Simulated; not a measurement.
Calculated with an electronic-structure code (gas phase, PBE0-D4/def2-TZVP geometries, no zero-point term in ΔE). CBS: MP2 limit from def2 TZ/QZ plus the TZ coupled-cluster correction, frozen cores. This one scheme is used for every species. Functionals use def2-TZVPP. Elements past krypton have def2 core potentials. For Te outer-core shells are correlated without core-valence functions, which leaves a few kJ/mol of doubt a bond. Each species was taken in one conformer, which may not be the lowest.

Reaction (formal exchange of groups at a Te–C bond): `[SiH3]OC[TeH]` + `C=C=O` → `O=C=C[TeH]` + `CO[SiH3]`

```
          level  ΔE (kcal/mol)
         PBE-D4           -1.6
        PBE0-D4           -2.5
            PBE           -2.3
         r2SCAN           -2.2
 MP2/def2-TZVPP           -3.8
CCSD/def2-TZVPP           -3.4
  HF/def2-QZVPP           -5.5
 MP2/def2-QZVPP           -3.5
```

(1) What does CCSD(T)/CBS give? (An estimate is asked.)

Largest T1 diagnostic among the species: 0.016.

Results:

(1) The program gave: -2.4 kcal/mol. The listed levels differ from it by 0.8, -0.1, 0.1, 0.2, -1.4, -1.0, -3.1, -1.1 kcal/mol.

The D4 term adds +1.2 kcal/mol with B3LYP and +0.6 kcal/mol with PBE0; it sums over pairs of atoms, weighted by their polarisabilities, and B3LYP, whose exchange is more repulsive, gets the larger term. In def2-TZVPP, CCSD(T) changes the Hartree–Fock value by +2.3 kcal/mol (the triples alone add +0.3 kcal/mol) and MP2 changes it by +1.6 kcal/mol.

B3LYP here is the variant with VWN-RPA as its local correlation; programs differ in this.

CCSD(T)/CBS has its own doubt, a few kJ/mol and more with outer-core shells, so smaller differences from it don't rank the levels.

Wall-clock times of runs on species here (5 to 10 atoms): PBE-D4/def2-TZVPP single point (4 runs), 0.85 to 2.5 s each on 2 to 4 threads; MP2/def2-QZVPP single point (3 runs), 9.5 to 21 s each on 2 to 4 threads; CCSD(T)/def2-TZVPP single point (4 runs), 6 s to 3.2 min each on 2 to 4 threads; PBE0-D4/def2-TZVP vibrational analysis (3 runs), 21 to 80 s each on 2 threads. They ran on Arm Neoverse V1 or Arm Neoverse V2 (where recorded). Some hosts were shared with other jobs. The program was a development build.
